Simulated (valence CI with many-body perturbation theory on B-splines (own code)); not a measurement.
# E1 transitions of Es XVIII

Calculated by valence CI with perturbative core correlation (CI+MBPT): four valence electrons over a frozen Dirac-Fock core [Xe] 4f14 5d10, a basis of 8 s, 8 p, 9 d, 9 f, 6 g, 3 h, 2 i functions for each j, with the one-electron correlation potential Σ1 (screened to all orders), the two-electron term Σ2, the three-electron term Σ3, Breit, model QED; selected single and double excitations, second order for the rest, scaled by the run's own slope (own B-spline code, finite nucleus).

No measured levels were compared; by estimate terms of the open shell hold to a few per cent of their energy, and close levels can change places; configurations with another count of f electrons can be misplaced by thousands of cm⁻¹. Core correlation moves these levels by up to 20000 cm⁻¹, and in measured spectra 5 to 20 % of such shifts remained as error; rates that hang on mixing are uncertain with them.

Lines 101 to 150 of 220 in falling wavelength, among levels below 33.184 eV, chosen from the strongest by gf and those to the six lowest levels. Wavelengths and rates use the calculated energies, so an error of 2000 cm⁻¹ moves a line at 452.3 Å by 0.9 % and its rate by three times that or more. Electric multipoles are in the length gauge, E1 and E2 with the static RPA response of the core. Weak lines are less certain than strong ones. Lines between different terms over intervals too small for the method are left out, as are lines whose strength nearly cancels. Where a level lies close to another of its J and parity, the split of strength between their lines is uncertain. The highest levels of a list are the least certain.

Levels are named by their leading jj configuration (3d3/2^4 stands for four electrons in 3d with j = 3/2), which in mixed levels can hold well under half, so a name can repeat and another be missing. Letters in brackets count levels of one name in rising energy.

```csv
λ vac (Å),Upper,Lower,A (s⁻¹),log gf,Branch %
452.3,(5f5/2 5f7/2^2 6s) J=3,(5f5/2 5f7/2 6s^2) J=2,3.77e+07,-2.09,5.8
452.1,(5f5/2^2 5f7/2 6s) J=3 [c],(5f5/2 5f7/2 6s^2) J=4,9.17e+06,-2.71,2.5
451.4,(5f5/2^2 5f7/2 6s) J=3 [b],(5f5/2 6s^2 6p1/2) J=3,1.92e+07,-2.39,1.7
451.1,(5f5/2 5f7/2 6s 6p1/2) J=3,(5f5/2 5f7/2 6s^2) J=3,1.06e+08,-1.64,9.5
450.4,(5f5/2^2 5f7/2 6s) J=4 [b],(5f5/2 6s^2 6p1/2) J=3,1.76e+07,-2.32,10.7
450.2,(5f5/2^2 5f7/2 6s) J=6 [b],(5f5/2 5f7/2 6s^2) J=5,8.24e+07,-1.49,74.6
449.6,(5f5/2 5f7/2 6s 6p1/2) J=4 [a],(5f5/2 5f7/2 6s^2) J=4,2.35e+07,-2.19,6.1
449.4,(5f5/2 5f7/2 6s 6p1/2) J=5 [a],(5f5/2 5f7/2 6s^2) J=5,1.34e+08,-1.35,16.0
449.1,(5f5/2^3 6s) J=3,(5f5/2^2 6s^2) J=2,3.95e+08,-1.08,77.8
448.0,(5f5/2^2 5f7/2 6s) J=2 [a],(5f5/2^2 6s^2) J=2,3.64e+07,-2.26,33.6
447.3,(5f5/2^2 5f7/2 6s) J=3 [c],(5f5/2 6s^2 6p1/2) J=3,1.56e+06,-3.49,0.4
446.9,(5f5/2^2 5f7/2 6s) J=4 [b],(5f5/2 5f7/2 6s^2) J=5,1.73e+06,-3.33,1.0
446.8,(5f5/2 5f7/2 6s 6p1/2) J=1,(5f5/2 5f7/2 6s^2) J=2,1.87e+08,-1.77,29.4
446.6,(5f5/2^2 6s 6p1/2) J=2,(5f5/2 5f7/2 6s^2) J=3,1.76e+08,-1.58,12.2
446.5,(5f5/2 5f7/2 6s 6p1/2) J=3,(5f5/2 5f7/2 6s^2) J=4,8.84e+07,-1.73,7.9
446.2,(5f5/2^2 5f7/2 6s) J=3 [a],(5f5/2^2 6s^2) J=2,8.60e+07,-1.75,63.6
446.2,(5f5/2^2 5f7/2 6s) J=3 [d],(5f5/2 5f7/2 6s^2) J=3,2.22e+07,-2.33,3.9
445.9,(5f5/2 5f7/2^2 6s) J=5 [a],(5f5/2 5f7/2 6s^2) J=4,2.44e+07,-2.10,6.7
444.8,(5f5/2 5f7/2 6s 6p1/2) J=4 [a],(5f5/2 6s^2 6p1/2) J=3,3.28e+07,-2.06,8.5
444.2,(5f5/2^2 5f7/2 6s) J=2 [d],(5f5/2 5f7/2 6s^2) J=3,9.24e+07,-1.86,43.5
443.3,(5f5/2 5f7/2^2 6s) J=2,(5f5/2 6s^2 6p1/2) J=2,1.24e+08,-1.74,40.1
441.9,(5f5/2 5f7/2 6s 6p1/2) J=3,(5f5/2 6s^2 6p1/2) J=3,8.10e+07,-1.78,7.2
441.7,(5f5/2^2 5f7/2 6s) J=3 [d],(5f5/2 5f7/2 6s^2) J=4,3.79e+07,-2.11,6.7
441.4,(5f5/2 5f7/2 6s 6p1/2) J=4 [a],(5f5/2 5f7/2 6s^2) J=5,1.58e+08,-1.38,40.8
440.4,(5f5/2^2 5f7/2 6s) J=2 [b],(5f5/2^2 6s^2) J=2,1.42e+08,-1.68,76.3
440.3,(5f5/2 5f7/2 6s 6p1/2) J=2 [a],(5f5/2 6s^2 6p1/2) J=2,1.48e+08,-1.67,27.9
439.2,(5f5/2^2 5f7/2 6s) J=6 [c],(5f5/2 5f7/2 6s^2) J=5,4.06e+08,-0.82,71.5
439.0,(5f5/2^2 5f7/2 6s) J=1 [d],(5f5/2^2 6s^2) J=0,2.80e+08,-1.61,44.7
437.9,(5f5/2 5f7/2^2 6s) J=5 [a],(5f5/2 5f7/2 6s^2) J=5,1.52e+08,-1.32,42.0
437.5,(5f5/2^2 6s 6p1/2) J=2,(5f5/2 6s^2 6p1/2) J=3,4.33e+08,-1.21,30.1
437.2,(5f5/2^2 5f7/2 6s) J=5 [a],(5f5/2^2 6s^2) J=4,2.10e+07,-2.18,27.7
437.1,(5f5/2^2 5f7/2 6s) J=3 [d],(5f5/2 6s^2 6p1/2) J=3,9.54e+07,-1.72,16.9
435.3,(5f5/2^2 5f7/2 6s) J=2 [d],(5f5/2 6s^2 6p1/2) J=3,2.01e+06,-3.54,0.9
434.8,(5f5/2 5f7/2 6s 6p1/2) J=6 [a],(5f5/2 5f7/2 6s^2) J=5,1.01e+09,-0.43,98.3
434.5,(5f5/2 5f7/2 6s 6p1/2) J=6 [b],(5f5/2 5f7/2 6s^2) J=6,1.36e+08,-1.30,17.2
434.4,(5f5/2 5f7/2 6s 6p1/2) J=5 [c],(5f5/2 5f7/2 6s^2) J=6,3.67e+07,-1.94,1.6
434.1,(5f5/2^2 6s 6p1/2) J=3,(5f5/2^2 6s^2) J=2,6.15e+06,-2.92,0.2
433.8,(5f5/2^3 6s) J=3,(5f5/2^2 6s^2) J=4,8.91e+06,-2.75,1.8
433.6,(5f5/2^2 6s 6p1/2) J=5,(5f5/2^2 6s^2) J=4,1.78e+09,-0.26,94.7
432.2,(5f5/2 5f7/2 6s 6p1/2) J=2 [b],(5f5/2 6s^2 6p1/2) J=2,1.52e+08,-1.67,10.5
431.1,(5f5/2^2 5f7/2 6s) J=3 [a],(5f5/2^2 6s^2) J=4,1.21e+06,-3.63,0.9
430.9,(5f5/2^2 5f7/2 6s) J=5 [c],(5f5/2 5f7/2 6s^2) J=4,1.05e+08,-1.49,16.9
430.2,(5f5/2 5f7/2^2 6s) J=2,(5f5/2 5f7/2 6s^2) J=3,4.03e+07,-2.25,13.0
430.1,(5f5/2^2 5f7/2 6s) J=4 [a],(5f5/2^2 6s^2) J=4,1.57e+07,-2.41,16.6
428.5,(5f5/2 5f7/2^2 6s) J=4,(5f5/2 5f7/2 6s^2) J=3,4.32e+08,-0.97,69.0
427.6,(5f5/2^2 5f7/2 6s) J=3 [e],(5f5/2 5f7/2 6s^2) J=3,1.24e+07,-2.62,2.5
427.4,(5f5/2 5f7/2 6s 6p1/2) J=2 [a],(5f5/2 5f7/2 6s^2) J=3,1.87e+07,-2.59,3.5
427.3,(5f5/2^2 5f7/2 6s) J=1 [a],(5f5/2^2 6s^2) J=2,5.50e+08,-1.35,89.3
427.1,(5f5/2 5f7/2^2 6s) J=5 [b],(5f5/2 5f7/2 6s^2) J=4,2.53e+06,-3.12,1.9
425.8,(5f5/2^2 5f7/2 6s) J=2 [c],(5f5/2^2 6s^2) J=2,5.64e+08,-1.12,84.8
```

Task: How does gf follow from A for the line at 432.2 Å?

Result: gf = 1.4992 × (2J+1)_upper × A / σ², with σ = 231358 cm⁻¹ and 2J+1 = 5: gf = 0.0214.

Time and hardware: the run behind this took 9.9 min on one thread of Intel Xeon at 2.3 GHz. The host was shared with other jobs.
